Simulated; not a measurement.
Values are calculated unless marked as measured or tabulated.
Species: Th II. Configuration: [Rn] 5f1 6d1 7p1 (not the ground configuration). Level of theory: Dirac Kohn-Sham, PBE, spin-unpolarised, spherical densities, finite nucleus; open shells fill j = l - 1/2 first; Fermi nuclear charge, rms radius 5.7848 fm (a radial shooting solver on a logarithmic mesh with Libxc functionals).

Unscreened Slater integrals over Kohn-Sham orbitals (hartree). Large and small components are both included. Empty in this configuration: 6d5/2.

\begin{tabular}{lr}
integral & value \\ \hline
F0(7p1/2,7p1/2) & 0.18946 \\
F0(7p1/2,5f5/2) & 0.23845 \\
G2(7p1/2,5f5/2) & 0.017682 \\
F0(7p1/2,6d3/2) & 0.22088 \\
G1(7p1/2,6d3/2) & 0.069964 \\
F0(7p1/2,6p3/2) & 0.23491 \\
G2(7p1/2,6p3/2) & 0.015415 \\
F0(7p1/2,6d5/2) & 0.21878 \\
G3(7p1/2,6d5/2) & 0.054176 \\
F0(5f5/2,5f5/2) & 0.54947 \\
F2(5f5/2,5f5/2) & 0.26321 \\
F4(5f5/2,5f5/2) & 0.16810 \\
F0(5f5/2,6d3/2) & 0.36450 \\
F2(5f5/2,6d3/2) & 0.13618 \\
G1(5f5/2,6d3/2) & 0.10669 \\
G3(5f5/2,6d3/2) & 0.073478 \\
F0(5f5/2,6p3/2) & 0.48697 \\
F2(5f5/2,6p3/2) & 0.22740 \\
G2(5f5/2,6p3/2) & 0.17143 \\
G4(5f5/2,6p3/2) & 0.12260 \\
F0(5f5/2,6d5/2) & 0.35187 \\
F2(5f5/2,6d5/2) & 0.12707 \\
F4(5f5/2,6d5/2) & 0.071290 \\
G1(5f5/2,6d5/2) & 0.095356 \\
G3(5f5/2,6d5/2) & 0.066309 \\
G5(5f5/2,6d5/2) & 0.048550 \\
F0(6d3/2,6d3/2) & 0.30331 \\
F2(6d3/2,6d3/2) & 0.15920 \\
F0(6d3/2,6p3/2) & 0.35489 \\
F2(6d3/2,6p3/2) & 0.16867 \\
G1(6d3/2,6p3/2) & 0.18808 \\
G3(6d3/2,6p3/2) & 0.11727 \\
F0(6d3/2,6d5/2) & 0.29657 \\
F2(6d3/2,6d5/2) & 0.15534 \\
G2(6d3/2,6d5/2) & 0.15505 \\
G4(6d3/2,6d5/2) & 0.10258 \\
F0(6p3/2,6p3/2) & 0.45590 \\
F2(6p3/2,6p3/2) & 0.24939 \\
F0(6p3/2,6d5/2) & 0.34351 \\
F2(6p3/2,6d5/2) & 0.15848 \\
G1(6p3/2,6d5/2) & 0.16938 \\
G3(6p3/2,6d5/2) & 0.10589 \\
F0(6d5/2,6d5/2) & 0.29033 \\
F2(6d5/2,6d5/2) & 0.15221 \\
F4(6d5/2,6d5/2) & 0.10062 \\
\end{tabular}

Timing: the run behind this took 0.29 s of wall time on one thread (processor not recorded).
